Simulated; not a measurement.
Species: V2+. Configuration: [Ne] 3s1.75 3p6 3d3 4s0.25 (fractional occupations, a model configuration).

All-electron calculation, non-relativistic Kohn-Sham, SCAN, spin-polarised, spherical densities, point nucleus; open shells are filled with parallel spins first; meta-GGA in the generalised Kohn-Sham scheme. Program: a radial shooting solver on a logarithmic mesh with Libxc functionals.

Energy parts (eV):
part                      energy
total                 -25647.542
kinetic                25626.479
electron-nucleus      -60415.070
Hartree                10359.424
exchange-correlation   -1218.375

Orbitals (lengths in bohr, moments of r in powers of bohr; <r^-3> diverges for s and p1/2; r(max) is where P^2 peaks):
| orbital | occ. | eigenvalue (eV) | <r^-3> | r(max) | <r^4> |
|---|---|---|---|---|---|
| 1s up | 1 | -5366.092 | - | 0.04411 | 0.00009338 |
| 1s down | 1 | -5365.959 | - | 0.04411 | 0.00009338 |
| 2s up | 1 | -622.5198 | - | 0.2577 | 0.02278 |
| 2s down | 1 | -620.8939 | - | 0.2576 | 0.02255 |
| 2p up | 3 | -526.6932 | 302.3 | 0.2092 | 0.01782 |
| 2p down | 3 | -525.4167 | 303.4 | 0.2091 | 0.01760 |
| 3s up | 1 | -91.9260 | - | 0.8252 | 1.738 |
| 3s down | 0.75 | -87.3318 | - | 0.8263 | 1.789 |
| 3p up | 3 | -65.3388 | 35.77 | 0.8466 | 2.462 |
| 3p down | 3 | -60.8196 | 35.09 | 0.8486 | 2.537 |
| 3d up | 3 | -24.3205 | 2.918 | 0.8751 | 9.211 |
| 4s up | 0.25 | -18.4558 | - | 2.438 | 110.3 |

The highest occupied level is 4s up at -18.456 eV. The spin density at the nucleus is 12.39 e/bohr^3 (1s 0.18, 2s -1.07, 3s 11.92, 4s 1.35), a Fermi contact field of 650 T. Spin moment in Bohr magnetons: 3.5. The density falls to 0.001 e/bohr^3 at r = 3.33 bohr. Virial ratio -V/T = 2.00082. The electron density at the nucleus is 8165 e/bohr^3.

Empty levels of this run are not shown, since the potential may be unsettled where no density lies.

The calculation behind this took 0.13 s of wall time on one thread (processor not recorded).
